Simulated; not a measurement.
Hs+, 107 electrons, occupied as [Rn] 5f14 6d5 7s2.

Method: non-relativistic Kohn-Sham, LDA (Slater exchange, Perdew-Wang correlation), spin-unpolarised, spherical densities, point nucleus; relativity is left out, which matters for an element this heavy; computed with a radial shooting solver on a logarithmic mesh with Libxc functionals.

Energy parts (Ry):
total: -75093.1276
kinetic: 75075.7474
electron-nucleus: -178036.8578
Hartree: 28975.7340
exchange-correlation: -1107.7513

Orbitals (lengths in bohr, moments of r in powers of bohr; r(90%) holds 90 % of the orbital's charge):
orbital  occ.  eigenvalue (Ry)   <1/r>  r(90%)
1s          2        -10296.49   107.4  0.0249
2s          2        -1845.935   25.64  0.0890
2p          6        -1795.887   25.70  0.0789
3s          2        -491.3078   10.24   0.208
3p          6        -465.8469   10.22   0.201
3d         10        -418.0968   10.19   0.179
4s          2        -135.7317   4.786   0.421
4p          6        -123.3009   4.722   0.422
4d         10        -99.90091   4.596   0.419
4f         14        -66.95121   4.412   0.402
5s          2        -32.25886   2.340   0.824
5p          6        -26.93284   2.256   0.852
5d         10        -17.30044   2.073   0.925
5f         14         -5.22783   1.700    1.15
6s          2         -5.46821   1.028    1.79
6p          6         -3.80914  0.9317    1.98
6d          5         -1.31514  0.6902    2.78
6f          0         -0.07914  0.1134    17.8
7s          2         -0.86768  0.3856    4.63
7p          0         -0.55644  0.3178    5.63

The highest occupied level is 7s at -11.805 eV. For comparison, the ionisation energy in NIST's Atomic Spectra Database is 18.2 eV (semi-empirical). In exact Kohn-Sham theory the highest level is minus the ionisation energy, but local and semilocal functionals leave it too shallow, through self-interaction and a potential that decays too fast; potentials with the right tail come closer. The electron density at the nucleus is 9.131e+05 e/bohr^3.

Beside tabulated values, note that spin-unpolarised runs miss the spin-polarisation part of the exchange energy of open shells.

Cost: the run behind this needed 0.14 s on one thread (processor not recorded).
